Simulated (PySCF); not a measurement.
(3E)-2-fluoropenta-1,3-diene (C5H7F), SMILES C(=C\C)/C(F)=C.

The structure is a stationary point at PBE0-D3(BJ)/def2-SVP. One conformer was computed; it need not be the lowest.

Two levels are set side by side: PBE/def2-TZVP (PySCF) and M06-2X/def2-TZVP (PySCF). Same geometry, gas phase. Differences are taken from unrounded values.

| quantity | PBE |
|---|---|
| orbital gap (eV) | 3.86 |
| highest occupied level (eV) | -5.61 |
| lowest empty level (eV) | -1.75 |
| dipole moment (D) | 1.50 |
| mean polarisability (bohr³) | 69.9 |

Task: These are the PBE values. What does M06-2X give? (An estimate is asked for; the answer gives what the named calculation found.)

Result: 
| quantity | M06-2X | PBE minus M06-2X |
|---|---|---|
| orbital gap (eV) | 7.78 | -3.92 |
| highest occupied level (eV) | -7.77 | 2.16 |
| lowest empty level (eV) | 0.01 | -1.76 |
| dipole moment (D) | 1.63 | -0.13 |
| mean polarisability (bohr³) | 66.7 | 3.2 |

Without exact exchange PBE keeps part of each electron's self-repulsion, which lifts occupied levels and narrows the gap. Loosely held outer electrons make PBE densities more polarisable. Differences between two approximate levels are no errors against the true value.

Rough cost on one machine, each run with all the roots and properties that it gave: M06-2X against PBE about 4 times.
